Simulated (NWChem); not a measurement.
```
                       SMILES    formula       geometry optimised at
-  --------------------------  ---------  --------------------------
A         [NH2][Al]([Cl])[Cl]   AlNH2Cl2               PBE0/def2-SVP
B  [SiH2]1[SiH2][Si@@H](C)NC1  C2H11NSi3         PBE-D3(BJ)/def2-SVP
C  [Mo]([Cl])(=[O])(=[S])[Cl]    MoSOCl2               PBE0/def2-SVP
D                 C=C/C=C/C#N      C5H5N  B3LYP/6-31G* (spherical d)
```

### Question
Rank by dipole moment, lowest first, as NWChem gives it at LC-BLYP (range parameter 0.33 per bohr)/def2-SVP; def2 core potentials past Kr. Flexible species stand in one conformer each, which need not be the lowest.

### Answer
C (0.74 D), B (1.43 D), A (2.58 D), D (4.40 D)
